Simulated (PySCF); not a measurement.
A GIAO shielding run with PySCF (density fitting, non-relativistic, gas phase) on `C[Si@]([C@@H](C)[SiH3])(N)C[SiH3]`, C$_{4}$H$_{17}$NSi$_{3}$:

```
$ OMP_NUM_THREADS=1 python probes_run.py task.json out

{"job": {"kind": "nmr", "xc": "PBE0", "basis": "pcSseg-1"}, "charge": 0, "multiplicity": 1}
C     -1.597998     0.318934    -1.392858
C     -0.942366     0.738448    -0.075631
Si    -2.262368     1.251993     1.192659
Si     0.252193    -0.628007     0.557168
C      1.061859    -0.075131     2.181611
N     -0.504880    -2.148854     0.907718
C      1.567323    -1.003010    -0.772606
Si     2.518047     0.493860    -1.437708
H     -0.846311     0.092806    -2.147931
H     -2.239840     1.107666    -1.783806
H     -2.211765    -0.569223    -1.251455
H     -0.335872     1.626048    -0.283301
H     -3.172721     2.234124     0.592390
H     -1.638096     1.844683     2.376890
H     -3.055582     0.084884     1.600193
H      1.822011    -0.781953     2.495533
H      0.331123    -0.000634     2.979473
H      1.533694     0.895469     2.075779
H     -1.099859    -2.215496     1.717387
H     -0.897137    -2.686187     0.151832
H      2.280674    -1.711680    -0.353910
H      1.093187    -1.518352    -1.607339
H      3.599381     0.037668    -2.320095
H      1.634742     1.367940    -2.217585
H      3.099628     1.268148    -0.337814
```

Hardware: 1 thread of an Arm Neoverse N1, shared host. The job also computes population analyses, field gradients.

(1) How large is the calculation?

(2) How long does it take, and how much memory does it need?

## Answers

(1) 90 electrons, 242 basis functions and 1321 auxiliary functions.

(2) 110 s of wall time, with 12 SCF cycles and 4 response iterations; peak memory 1.1 GiB. Times on a shared host scatter by some tens of per cent.
